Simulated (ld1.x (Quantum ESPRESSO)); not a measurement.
LDA (PZ) PAW dataset for technetium (Tc), fully relativistic all-electron reference.

```
Element                 : Tc
Generator               : ld1.x (Quantum ESPRESSO) 7.5
Type                    : PAW
Functional              : LDA (PZ)
Relativity              : fully relativistic
Frozen core             : [Kr]
Valence charge          : 7
Reference configuration : 4d5 5s2 5p0
Partial waves           : 5s (bound): rcut 2.10, rcutus 2.70 bohr; 5s channel at 0.25 Ry: rcut 2.10, rcutus 2.70 bohr; 5p (bound, empty): rcut 3.15, rcutus 3.55 bohr; 5p channel at 4.2 Ry: rcut 3.15, rcutus 3.55 bohr; 4d (bound): rcut 1.55, rcutus 2.05 bohr; 4d channel at 1 Ry: rcut 1.55, rcutus 2.05 bohr
Local potential         : all-electron potential smoothed inside 3.05 bohr (lloc = -1)
Core correction         : Bessel-smoothed model core inside 1.40 bohr
Augmentation charge     : BESSEL, radius 1.10 bohr
```

Open shells are filled in proportion to 2j + 1 (rel_dist='average').

All-electron outer shells of the reference configuration (LDA (PZ), scalar-relativistic, ld1.x):

```json
{"shell": "4s", "level (eV)": "-73.39", "outermost node (bohr)": "0.50", "outermost maximum (bohr)": "0.95"}
{"shell": "4p", "level (eV)": "-45.40", "outermost node (bohr)": "0.51", "outermost maximum (bohr)": "1.03"}
{"shell": "4d", "level (eV)": "-6.81", "outermost node (bohr)": "0.50", "outermost maximum (bohr)": "1.27"}
{"shell": "5s", "level (eV)": "-5.27", "outermost node (bohr)": "1.28", "outermost maximum (bohr)": "2.72"}
{"shell": "5p", "level (eV)": "-1.53", "outermost node (bohr)": "1.45", "outermost maximum (bohr)": "3.63"}
```

Question: Does the generator finish with these settings?

Answer: Yes, a potential is produced and its reference levels are reproduced.

Question: Tests: 4d5 5s1 5p0; 4d5 5s0 5p0; 4d4 5s0 5p0; 4d4 5s2 5p1; 4d3 5s0 5p0; 4d5 5s0 5p1; 4d4 5s2 5p0. Which has the largest error in its energy relative to the reference configuration, and how large is it?

Answer: 4d3 5s0 5p0, with -902 meV (all-electron minus pseudo) on +94.79 eV.

The ghost test of this file was not conclusive.

The run behind this took 3.7 s on one thread (processor not recorded).
